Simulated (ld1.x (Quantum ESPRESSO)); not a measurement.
The numbers below are computed, except where a source is named.
# Pseudopotentials across the periodic table

Generated with ld1.x 7.5 (TM, RRKJ, ultrasoft, PAW), atompaw 4.2 or ONCVPSP 4.0.1. The cutoff is in Ry: for ld1.x and atompaw files where the sum of valence levels is converged to 10 mRy in a Bessel basis, for ONCV files where the hardest occupied wave has 1 mHa per electron of residual kinetic energy. The error is the largest all-electron minus pseudo excitation energy over each file’s own four to seven test configurations (ionisations up to +4, promotions, holes and added fractions of an electron), all of which were solved. The labels leave out finer settings (local radius, basis sizes, second energies), which also bear on the numbers. Spin-polarised tests are not counted. The rows are a selection from randomly drawn settings: files with unsolved tests, undetermined cutoffs or missed reference levels are left out.

A true bound ghost makes a file unfit for plane-wave use even where its test errors are small: the radial tests pick states by their node count and pass the ghost by.

```csv
element,potential,cutoff (Ry),largest error (meV),bound ghosts
N,"RRKJ, PW91, scalar-relativistic, rc 0.95/1.25/1.25 (spd), local s, core correction yes, reference 2s2 2p3",70,+602,none
Mn,"TM, PBE, scalar-relativistic, rc 1.04/1.56/1.50 (spd), local d, core correction yes, reference 3s2 3p6 3d4 4s0 4p0",140,-241,none
Nb,"TM, LDA (PZ), scalar-relativistic, rc 1.30/2.20/3.06 (spd), local smoothed, core correction yes, reference 4s2 4p6 4d3 5s0 5p0",80,+163,none
Cd,"RRKJ, revPBE, scalar-relativistic, rc 1.65/4.32/3.05 (spd), local s, core correction no, reference 5s2 5p0",30,+238,d
Bi,"TM, PBE, fully relativistic, rc 1.65/2.05/1.55/2.25 (spdf), local s, core correction yes, reference 5d10 6s2 6p0",60,-401,none
```

(1) Fill in the row for Ar: RRKJ, PBEsol, non-relativistic, rc 0.95/1.10 (sp), local s, core correction no, reference 3s2 3p6.

(2) Fill in the row for Ni: TM, PBE, non-relativistic, rc 1.85/2.50/1.60 (spd), local smoothed, core correction yes, reference 3d8 4s1.5 4p0.

(3) Fill in the row for Ra: TM, LDA (PZ), scalar-relativistic, rc 4.20/2.50/4.20 (spd), local s, core correction no, reference 6p6 6d0 7s2 7p0.

Answers

(1) cutoff 120 Ry, largest error +286 meV, bound ghosts: none.

(2) cutoff 110 Ry, largest error -1054 meV, bound ghosts: none.

(3) cutoff 18 Ry, largest error -210 meV, bound ghosts: none.

Cost: 8 timed runs behind this took 0.85 to 3.4 s of wall time each (median 1.8 s), on one thread (processor not recorded).
